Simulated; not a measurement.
The numbers below are computed, except where a source is named.
Isoelectronic series with 52 electrons, each ion in its NIST ground configuration. Level of theory: Dirac Kohn-Sham, PBE, spin-unpolarised, spherical densities, point nucleus; open shells fill j = l - 1/2 first (a radial shooting solver on a logarithmic mesh with Libxc functionals). Total energies (hartree) and mean radii <r> (bohr) (* marks an orbital that is empty in some or all of the ions):

\begin{tabular}{lrrrrr}
ion & configuration & E (hartree) & 4f7/2* & 4f5/2 & 4d5/2 \\ \hline
Pt26+ & [Kr] 4d10 4f6 & -18140.1172 & 0.4256 & 0.4219 & 0.4363 \\
Tl29+ & [Kr] 4d10 4f6 & -19881.5470 & 0.3946 & 0.3909 & 0.4097 \\
Po32+ & [Kr] 4d10 4f6 & -21722.9914 & 0.3681 & 0.3645 & 0.3861 \\
Fr35+ & [Kr] 4d10 4f6 & -23668.7483 & 0.3453 & 0.3416 & 0.3651 \\
Th38+ & [Kr] 4d10 4f6 & -25723.7604 & 0.3253 & 0.3216 & 0.3463 \\
Np41+ & [Kr] 4d10 4f6 & -27893.7518 & 0.3077 & 0.3039 & 0.3294 \\
Cm44+ & [Kr] 4d10 4f6 & -30185.4074 & 0.2920 & 0.2881 & 0.3140 \\
Es47+ & [Kr] 4d10 4f6 & -32606.6130 & 0.2778 & 0.2739 & 0.2999 \\
No50+ & [Kr] 4d10 4f6 & -35166.7813 & 0.2651 & 0.2611 & 0.2871 \\
\end{tabular}

Cost: 9 timed runs behind this needed 0.13 to 0.14 s of wall time each (median 0.13 s), on one thread (processor not recorded).
